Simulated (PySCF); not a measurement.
In(F)2(Cl)(HOMe) (CH4ClF2InO), SMILES CO.[F][In]([F])[Cl] (of its parts, which are bonded in the computed structure), neutral, multiplicity 1.

The structure is a stationary point at PBE0-D3(BJ)/def2-SVP. The structure was generated by enumeration; whether it is a known compound was not checked. The def2 effective core potentials stand for the cores of In; spin–orbit coupling is left out.

Two levels are set side by side: TDDFT-PBE/def2-SVPD (PySCF) and TDDFT-M06-2X/def2-SVPD (PySCF). Vertical, same geometry. The lowest singlet is HOMO→LUMO 99 % with PBE and HOMO→LUMO 93 % with the other functional; states are paired by order. Differences are taken from unrounded values.

| quantity | TDDFT-M06-2X |
|---|---|
| lowest singlet excitation (eV) | 5.91 |
| lowest triplet excitation (TDA) (eV) | 5.55 |
| first bright state (f over 0.05) (eV) | 7.24 |
| its oscillator strength | 0.13 |

Question: What does TDDFT-PBE give, and how far is it from TDDFT-M06-2X? (An estimate is asked for; the answer gives what the named calculation found.)

Answer: 
```tsv
quantity	TDDFT-PBE	TDDFT-PBE minus TDDFT-M06-2X
lowest singlet excitation (eV)	4.73	-1.18
lowest triplet excitation (TDA) (eV)	4.37	-1.17
first bright state (f over 0.05) (eV)	6.74	-0.50
its oscillator strength	0.08	-0.05
```

Functionals without exact exchange tend to place singlet excitations lower, as here. Differences between two approximate levels are no errors against the true value.

Rough cost on one machine, each run with all the roots and properties that it gave: TDDFT-M06-2X against TDDFT-PBE about 10 times.
